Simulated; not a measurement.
`C1CC[C@H]2CCCC[C@H]2C1`, charge 0, multiplicity 1.

Question: Give a relaxed structure at PBE0-D4/def2-TZVP (the Gaussian-basis code of the program). (Best estimate.)

Answer: the program gave:
```xyz
28

C     2.296    0.470    1.089
C     1.222    1.334    1.757
C    -0.189    1.002    1.244
C    -0.246   -0.437    0.747
C    -1.657   -0.980    0.537
C    -2.336   -0.456   -0.719
C    -1.480   -0.754   -1.939
C    -0.105   -0.128   -1.778
C     0.624   -0.579   -0.515
C     1.944    0.201   -0.365
H     3.271    0.960    1.164
H     2.397   -0.483    1.620
H     1.267    1.193    2.841
H     1.439    2.391    1.577
H    -0.463    1.684    0.433
H    -0.927    1.163    2.035
H     0.208   -1.056    1.531
H    -2.264   -0.764    1.423
H    -1.601   -2.074    0.462
H    -2.492    0.627   -0.640
H    -3.328   -0.905   -0.822
H    -1.960   -0.383   -2.850
H    -1.382   -1.841   -2.056
H    -0.219    0.964   -1.751
H     0.525   -0.341   -2.649
H     0.855   -1.646   -0.629
H     1.848    1.165   -0.880
H     2.755   -0.330   -0.871
```
This is one stationary point; other conformers may exist.

Wall-clock time of a run on this molecule (28 atoms): PBE0-D4/def2-TZVP relaxation, 31 s. It ran on one NVIDIA H100 GPU, with 4 threads of AMD EPYC 7R13. The host and GPU were shared, so the time is rough. The program was a development build.
